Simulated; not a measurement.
Reactions of `[NH2][Al]([NH2])[F]`.

Program: an electronic-structure code. Geometries: PBE0-D4/def2-TZVP. ΔE: electronic, gas phase. CBS: MP2 limit from def2 TZ/QZ plus the TZ coupled-cluster correction, frozen cores. Small cases extrapolate CCSD(T) itself. Functionals use def2-TZVPP. B3LYP here is the variant with VWN-RPA as its local correlation; programs differ in this. Open shells (•) are unrestricted, without spin–orbit coupling. Spin–orbit coupling would lower the free atoms: a little for Al, F. Elements past krypton have def2 core potentials. For Br, Ga, Te outer-core shells are correlated without core-valence functions, so the limit isn't a true one: a few kJ/mol of doubt a bond, and 10 to 20 or more in all where bonds break to atoms. Scalar relativity is left out up to krypton. One conformer a species, not always the lowest.

```csv
reaction,MP2/CBS(def2) (kcal/mol),B3LYP-D4 (kcal/mol),ωB97X-V (kcal/mol),CCSD(T)/CBS(def2) (kcal/mol)
`[NH2][Al]([NH2])[F]` + `[CH3][Ga]([CH3])[O][SiH3]` → `[NH2][Al]([NH2])[O][SiH3]` + `[CH3][Ga]([CH3])[F]`,3.8,1.9,1.7,3.4
`[NH2][Al]([NH2])[F]` + HBr → `[NH2][Al]([F])[Br]` + NH₃,-19.0,-17.2,-17.9,-18.3
`[NH2][Al]([NH2])[F]` + `C[CH2][GaH][CH3]` → `C[CH2][Al]([NH2])[F]` + `[CH3][GaH][NH2]`,5.2,4.6,4.2,4.8
`[NH2][Al]([NH2])[F]` + `N[SiH3]` → `[NH2][Al]([F])[NH][SiH3]` + NH₃,-3.8,-3.5,-3.3,-3.9
`[NH2][Al]([NH2])[F]` → Al• + F• + 4 H• + 2 N•,716.5,698.3,699.2,700.5
`[NH2][Al]([NH2])[F]` + HBr → `[NH2][Al]([NH2])[Br]` + H–F,2.8,5.7,4.9,3.9
`[NH2][Al]([NH2])[F]` + H₂Te → `[NH2][Al]([F])[TeH]` + NH₃,-8.7,-5.5,-5.9,-7.3
`[NH2][Al]([NH2])[F]` + `CBP` → `[NH2][Al]([F])[PH2]` + `CBN`,-17.2,-18.2,-18.0,-17.6
`[NH2][Al]([NH2])[F]` + CH₃SH → `C[S][Al]([NH2])[F]` + NH₃,-4.6,-3.8,-3.9,-4.2
`[NH2][Al]([NH2])[F]` + H₂ → `[NH2][AlH][NH2]` + H–F,41.0,40.2,39.3,40.1
```

Largest T1 diagnostic: 0.018, for Al•.

Extrapolated directly: `[NH2][Al]([NH2])[F]` → Al• + F• + 4 H• + 2 N•; `[NH2][Al]([NH2])[F]` + H₂ → `[NH2][AlH][NH2]` + H–F.

Wall-clock times of runs on species here (2 to 14 atoms): PBE0-D4/def2-TZVPP single point (23 runs), 0.05 to 4.6 s each on 2 to 4 threads, plus one NVIDIA H100 GPU for one of the runs; PBE0-D4/def2-TZVP vibrational analysis (21 runs), 0.15 s to 2.8 min each on 2 to 4 threads, plus one NVIDIA H100 GPU for one of the runs. They ran on various AMD EPYC, Arm Neoverse and Intel Xeon processors (where recorded). Some hosts and some GPUs were shared with other jobs. The program was a development build.
